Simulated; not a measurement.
The numbers below are computed, except where a source is named.
Kinetic energies: the exact non-interacting value of the Kohn-Sham orbitals and orbital-free approximations, as 100 (|E| - |E exact|)/|E exact|, negative where the magnitude is too small. Species: Ac21+ [Xe] 4f14; Mg9+ [He] 2s1; Pu15+ [Xe] 4f14 5d10 6s1; Hg [Hg]. Code: a radial shooting solver on a logarithmic mesh with Libxc functionals. Model: non-relativistic Kohn-Sham, exchange-only B88, spin-polarised, spherical densities, point nucleus. Every spin shell is full or empty, so the densities are truly spherical. Functionals are evaluated on that one density, not self-consistently.

functional         Ac21+     Mg9+    Pu15+       Hg
exact (hartree)  23565.8  150.052  26949.1  18409.2
Thomas-Fermi       -4.48    -9.93    -4.37    -4.62
von Weizsacker    -65.55    -6.75   -66.36   -64.60
TF + vW/5          +2.40    +8.72    +2.36    +2.46
LC94               +0.03    +0.24    +0.05    +0.02
APBEK              +0.06    +0.19    +0.07    +0.04
revAPBEK           +0.19    +1.00    +0.19    +0.18
Perdew 92          -0.65    +0.45    -0.63    -0.68
Thakkar            -0.79    +0.43    -0.80    -0.78
Pearson            -0.81    -4.02    -0.77    -0.84
LKT               +15.46   +54.99   +15.06   +15.90
PG1               +12.05   +47.77   +11.73   +12.40

Time and hardware: 4 timed runs behind this took 0.06 to 0.28 s of wall time each, on one thread (processor not recorded).
